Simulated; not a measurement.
Reactions of C₂H₃FO, SMILES `OC=CF`.

Gas-phase electronic energies from the program, PBE0-D4/def2-TZVP geometries. CBS: MP2 limit from def2 TZ/QZ plus the TZ coupled-cluster correction, frozen cores. This one scheme is used for every species. Double bonds are as drawn, so ΔE can hold a change between cis and trans. DFT in def2-TZVPP. def2 core potentials past Kr. For Br, In outer-core shells are correlated without core-valence functions, which leaves a few kJ/mol of doubt a bond. Scalar relativity is left out up to krypton. One conformer a species, not always the lowest.

```csv
reaction,CCSD/CBS(def2) (eV),ωB97X-V (eV),HF/CBS(def2) (eV)
`O/C=C\F` + HBr → `F/C=C/Br` + H₂O,-0.07,0.02,0.08
`O/C=C\F` + HCl → `O/C=C\Cl` + H–F,-0.35,-0.26,-0.14
`O/C=C\F` + `[SiH3]Cl` → `O/C=C/[SiH2]Cl` + H–F,-1.07,-0.92,-0.83
`O/C=C\F` + `[CH3][InH2]` → `[CH3][InH]/[CH]=C\F` + H₂O,-0.85,-0.67,-0.60
```

Question: Give the CCSD(T)/CBS values in the same order. (Best estimate.)

Answer: The calculation gave: -0.09, -0.39, -1.10, -0.87 eV.

Largest T1 diagnostic: 0.013, for `[CH3][InH]/[CH]=C\F`.

Wall times of runs on species here (2 to 11 atoms): PBE0-D4/def2-TZVPP single point (11 runs), 0.15 to 4.2 s each; PBE0-D4/def2-TZVP vibrational analysis (10 runs), 0.8 s to 3.4 min each. They ran on 2 to 4 threads of various AMD EPYC and Arm Neoverse processors (where recorded). Some hosts were shared, and the program was a development build.
